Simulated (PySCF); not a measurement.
Al(Cl)(Me)(SiH3), SMILES [CH3][Al]([SiH3])[Cl], singlet (CAM-B3LYP/def2-SVP optimised geometry):

```
10

Al     0.574     0.080     0.000
Cl     1.496     1.109    -1.603
C      1.754    -0.754     1.298
H      2.428    -1.474     0.805
H      1.213    -1.286     2.096
H      2.401     0.002     1.774
Si    -1.870     0.080     0.000
H     -2.428    -0.622     1.194
H     -2.400    -0.603    -1.217
H     -2.404     1.474     0.000
```

Computed with CAM-B3LYP/def2-TZVP (PySCF).

Problem. What are the frontier orbital energies and the dipole moment?

Solution. HOMO-2 -10.65 eV, HOMO-1 -10.55 eV, HOMO -8.84 eV, LUMO -0.67 eV, LUMO+1 0.69 eV; dipole moment 1.79 D.

On the same geometry PBE/def2-TZVP run with PySCF gives HOMO-2 -7.89 eV, HOMO-1 -7.83 eV, HOMO -6.45 eV, LUMO -2.41 eV, LUMO+1 -0.92 eV; dipole moment 1.72 D.

Meta-Löwdin charges at CAM-B3LYP/def2-TZVP: Al1 0.71, Cl2 -0.35, C3 -0.65, H4 0.13, H5 0.13, H6 0.13, Si7 0.12, H8 -0.08, H9 -0.07, H10 -0.07.
